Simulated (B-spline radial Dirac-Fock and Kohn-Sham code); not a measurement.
# How the binding energies of Ac⁵⁰⁺ add up

System: actinium as Ac⁵⁰⁺, [Kr] 4d3; nuclear rms radius 5.6697 fm (A = 227).

Calculated with a B-spline atomic structure program, using relaxed Dirac-Fock hole states (ΔSCF) with Breit and QED corrections and a finite nucleus. The model has no electron correlation. Energies are counted from the vacuum level.

All terms are in eV, carry their sign (relaxation lowers the binding energy) and add up to the binding energy; ⟨r⟩ is the mean radius of the orbital in the initial state.

| subshell | −ε (Koopmans) | relaxation | Gaunt | retardation | QED | binding energy | ⟨r⟩ (bohr) |
| --- | --- | --- | --- | --- | --- | --- | --- |
| 1s | 110086.5 | -66.47 | -476.51 | 46.21 | -227.61 | 109362.1 | 0.014 |
| 2s | 22572.7 | -27.19 | -58.25 | 4.59 | -36.90 | 22455.0 | 0.059 |
| 2p1/2 | 21810.5 | -32.41 | -96.73 | 9.44 | -2.32 | 21688.5 | 0.048 |
| 2p3/2 | 18553.5 | -27.33 | -62.86 | 14.47 | -4.64 | 18473.1 | 0.058 |
| 3s | 7545.0 | -6.97 | -12.55 | 1.05 | -8.91 | 7517.6 | 0.153 |
| 3p1/2 | 7207.1 | -7.95 | -20.36 | 1.75 | -0.83 | 7179.8 | 0.144 |
| 3p3/2 | 6433.5 | -6.47 | -13.10 | 3.13 | -1.28 | 6415.7 | 0.160 |
| 3d3/2 | 5905.0 | -8.59 | -9.39 | 0.90 | 0.62 | 5888.6 | 0.139 |
| 3d5/2 | 5745.9 | -7.98 | -6.78 | 0.99 | 0.22 | 5732.4 | 0.143 |
| 4s | 3469.5 | -1.04 | -4.09 | 0.42 | -2.85 | 3461.9 | 0.310 |
| 4p1/2 | 3310.4 | -1.17 | -6.40 | 0.62 | -0.25 | 3303.2 | 0.306 |
| 4p3/2 | 3061.2 | -0.95 | -4.15 | 1.09 | -0.42 | 3056.8 | 0.330 |
| 4d | 2806.6 | -1.04 | -2.32 | 0.41 | 0.11 | 2803.8 | 0.324 |

For the deepest level, K (1s), the Breit terms make up -0.393 % of the binding energy, QED -0.208 % and orbital relaxation -0.061 %.

Spin-orbit splittings: 2p 3215.4 eV, 3p 764.0 eV, 3d 156.2 eV, 4p 246.4 eV.

Going to the tabulated ground configuration of the next ion removes an electron from N4,5 (4d), computed at 2803.8 eV. NIST lists 2833 ± 4 eV as the ionisation energy of this species (theoretical), +29.19 eV from the computed value. Where a p, d or f shell is open in either ion the computed value averages over both j values and all terms, while the table refers to the lowest levels; that difference holds spin-orbit splitting (largest in heavy or highly charged ions), term energies where several electrons share open shells, and correlation, and it can reach 10 % or more.
